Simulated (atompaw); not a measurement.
## zinc PAW (atompaw): all-electron and pseudo phase curves

```
Element                 : Zn (Z = 30)
Generator               : atompaw 4.2.0.5
Type                    : PAW
Functional              : PBE
Relativity              : scalar-relativistic
Frozen core             : [Ne] 3s2
Valence charge          : 18
Reference configuration : 3p6 3d10 4s2 4p0
Partial waves           : 4s (bound): rc 2.65 bohr; 4s channel at 1.45 Ry: rc 2.65 bohr; 3p (bound): rc 1.00 bohr; 4p (bound, empty): rc 1.20 bohr; 3d (bound): rc 1.30 bohr; 3d channel at 3.85 Ry: rc 1.30 bohr
Local potential         : ultrasoft scheme with l = 3 at 1 Ry, radius 2.40 bohr
Core correction         : smooth core density matched at 2.20 bohr
Augmentation charge     : gaussian compensation charge, radius 1.95 bohr; PAW radius 2.65 bohr; waves and projectors: custom polynom2 7 10 vanderbiltortho
```

The phase is arctan(r·u′/u) with u = r·R(r), unwrapped; energies in Ry, scanned from -8 to 5 Ry. A pole is an energy at which the radial function vanishes at the test radius. The pseudo phase is shifted by a multiple of π to meet the all-electron one at the reference energy, and phase errors are pseudo minus all-electron; the curves can meet again beyond the range given. Levels narrower than the energy grid can be missing from the lists of poles.

```csv
channel,radius (bohr),reference energy (Ry),"poles, all-electron","poles, pseudo",unbroken range about the reference energy with phases within 0.05 rad,phase error 1 Ry above the reference energy (rad)
s,2.66,-0.44,0.79,0.79,below 3.1,-0.000
p,2.66,-0.08,"-6.14, 1.82","-6.14, 1.84",below 4.0,+0.002
d,2.66,-0.75,"-0.69, 3.70","-0.69, 3.70",-0.8 to 0.2,+0.055
```

A Bessel basis up to 400 Ry misses an occupied level by 0.05 Ry, so cutoffs and ghosts were not judged.

Phases in the d channel:

```tsv
E (Ry)	all-electron	pseudo
-8.00	1.440	1.441
-7.76	1.438	1.439
-7.52	1.436	1.437
-7.28	1.434	1.435
-7.04	1.432	1.433
-6.80	1.429	1.431
-6.56	1.427	1.429
-6.32	1.425	1.426
-6.08	1.422	1.423
-5.84	1.419	1.421
-5.60	1.416	1.418
-5.36	1.413	1.415
-5.12	1.409	1.411
-4.88	1.405	1.408
-4.64	1.401	1.404
-4.40	1.397	1.400
-4.16	1.392	1.396
-3.92	1.387	1.391
-3.68	1.382	1.386
-3.44	1.376	1.380
-3.20	1.369	1.374
-2.96	1.362	1.367
-2.72	1.353	1.360
-2.48	1.344	1.351
-2.24	1.333	1.341
-2.00	1.319	1.329
-1.76	1.303	1.314
-1.52	1.281	1.295
-1.28	1.249	1.265
-1.04	1.179	1.201
-0.80	0.304	0.356
-0.56	-1.767	-1.750
-0.32	-1.864	-1.838
-0.08	-1.925	-1.889
0.16	-1.987	-1.939
0.40	-2.066	-1.998
0.64	-2.180	-2.079
0.88	-2.360	-2.199
1.12	-2.668	-2.398
1.36	-3.168	-2.754
1.60	-3.715	-3.319
1.84	-4.084	-3.860
2.08	-4.298	-4.187
2.32	-4.427	-4.371
2.56	-4.513	-4.484
2.80	-4.575	-4.559
3.04	-4.622	-4.614
3.28	-4.660	-4.656
3.52	-4.691	-4.690
3.76	-4.720	-4.719
4.00	-4.745	-4.745
4.24	-4.770	-4.769
4.48	-4.795	-4.791
4.72	-4.822	-4.814
4.96	-4.850	-4.836
```

Run time: the atompaw run behind this took 5 s (wall time) on one thread (processor not recorded).
